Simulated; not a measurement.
Isoelectronic series with 4 electrons, all held in the configuration [He] 2s2, which need not be the ground one along the series. Method: scalar-relativistic Kohn-Sham, SCAN, spin-polarised, spherical densities, finite nucleus; meta-GGA in the generalised Kohn-Sham scheme; Fermi nuclear charge, rms radius of each element as measured or else 0.836 A^(1/3) + 0.57 fm; computed with a radial shooting solver on a logarithmic mesh with Libxc functionals. Total energies (hartree) and mean radii <r> (bohr):

ion     E (hartree)       2s        1s
Sc17+    -522.26608   0.3059   0.07241
Cu25+   -1018.38156   0.2152   0.05176
Rb33+   -1686.25652   0.1651   0.04004
Rh41+   -2534.03743   0.1331   0.03244
I49+    -3572.76644   0.1107   0.02709
Pm57+    -4817.1453  0.09407   0.02307
Tm65+    -6286.6348  0.08112   0.01992
Ir73+    -8007.2709  0.07066   0.01737
At81+   -10014.2568  0.06195   0.01523
Np89+   -12355.8136  0.05450   0.01339
Md97+   -15100.8244  0.04797   0.01176
Ts113+  -22252.9012  0.03676  0.008935

Cost: 12 timed runs behind this took 0.05 to 0.08 s of wall time each (median 0.06 s), on one thread (processor not recorded).
